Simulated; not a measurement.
Correlation energies from several functionals, in hartree. Species: Mg [Ne] 3s2; Au+ [Xe] 4f14 5d10; Mc [Rn] 5f14 6d10 7s2 7p3; P [Ne] 3s2 3p3. Calculated with a radial shooting solver on a logarithmic mesh with Libxc functionals: non-relativistic Kohn-Sham, LDA (Slater exchange, Perdew-Wang correlation), spin-polarised, spherical densities, point nucleus. Every spin shell is full or empty, so the densities are truly spherical. Functionals are evaluated on that one density, not self-consistently.

functional        Mg      Au+       Mc         P
PW92        -0.88730  -8.1729  -12.518   -1.1123
VWN5        -0.89142  -8.2064  -12.566   -1.1181
PZ          -0.88472  -8.1790  -12.535   -1.1075
PBE         -0.40822  -4.8143  -7.6173  -0.52375
PW91        -0.44786  -5.1632  -8.1357  -0.57523
OP (B88)    -0.44371  -4.1844  -6.3068  -0.54326
SCAN        -0.41097  -4.8476  -7.6722  -0.52363
r2SCAN      -0.41411  -4.8605  -7.6740  -0.52834
Tao-Mo      -0.36802  -4.7067  -7.4842  -0.47734

Run times: 4 timed runs behind this took 0.13 to 0.39 s of wall time each, on one thread (processor not recorded).
